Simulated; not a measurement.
Computed with an electronic-structure code on PBE0-D4/def2-TZVP structures; ΔE is electronic, products minus reactants. CCSD(T)/CBS adds triple-zeta CCSD(T) − MP2 to the extrapolated MP2 energy (def2 sets, frozen cores). Functionals use def2-TZVPP. Each species was taken in one conformer, which may not be the lowest.

Reaction (redistribution): `O=C/C=[CH]/[AlH2]` + `C=COB(O)Cl` → `C=[CH][AlH2]` + `O[B-]1(Cl)OC=CC=[O+]1`

```json
{"level": "r2SCAN-D4", "ΔE (kcal/mol)": "-16.1"}
{"level": "PBE0", "ΔE (kcal/mol)": "-13.8"}
```

Question: What does CCSD(T)/CBS give? (Best estimate.)

Answer: Computed: -11.3 kcal/mol. The listed levels differ from it by -4.8, -2.5 kcal/mol.

Largest T1 diagnostic among the species: 0.017.

In def2-TZVPP, CCSD(T) changes the Hartree–Fock value by −4.5 kcal/mol (the triples alone add −1.5 kcal/mol) and MP2 changes it by −5.9 kcal/mol. The D4 term adds −2.8 kcal/mol with B3LYP and −1.5 kcal/mol with PBE0; it sums over pairs of atoms, weighted by their polarisabilities, and B3LYP, whose exchange is more repulsive, gets the larger term.

B3LYP here is the variant with VWN-RPA as its local correlation; programs differ in this.

CCSD(T)/CBS has its own doubt, a few kJ/mol and more with outer-core shells, so smaller differences from it don't rank the levels.

Wall-clock times of runs on species here (8 to 12 atoms): PBE0-D4/def2-TZVPP single point (4 runs), 2.7 to 4.2 s each; CCSD(T)/def2-TZVPP single point (4 runs), 31 s to 6.6 min each. They ran on 2 to 8 threads of AMD EPYC 7B13 or Arm Neoverse V2 (where recorded). Some hosts were shared with other jobs. The program was a development build.
